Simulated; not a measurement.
Problem. Predict a relaxed structure of (OMe)2Zr(OSiH2)2O (C₂H₁₀O₅Si₂Zr), charge 0, singlet, at PBE-D4/def2-SVP.

Solution. 
```tsv
atom	x (Å)	y (Å)	z (Å)
Zr1	-0.217	-0.190	0.270
O2	-2.138	-0.362	0.114
C3	-3.523	-0.484	-0.001
O4	0.506	-1.033	1.855
C5	1.014	-1.648	3.000
O6	0.343	1.706	0.146
Si7	1.273	2.570	-0.947
O8	1.799	1.533	-2.157
Si9	1.637	-0.095	-2.535
O10	0.695	-0.836	-1.365
H11	-3.975	0.452	-0.401
H12	-3.993	-0.695	0.987
H13	-3.796	-1.315	-0.692
H14	1.674	-2.505	2.735
H15	1.616	-0.932	3.604
H16	0.195	-2.036	3.647
H17	0.445	3.653	-1.573
H18	2.473	3.144	-0.253
H19	3.002	-0.717	-2.560
H20	0.970	-0.209	-3.875
```
The metal has 4 neighbours: O 1.94 Å, O 1.94 Å, O 1.98 Å, O 1.98 Å. This is one stationary point.

In the def2 sets Zr takes a core potential; there is no spin–orbit coupling.

Run time: the PBE-D4/def2-SVP relaxation behind this (20 atoms in its input) took 19 s (wall time) on one NVIDIA H100 GPU, with 2 threads of AMD EPYC 7R13. The host and GPU were shared, and the program was a development build.
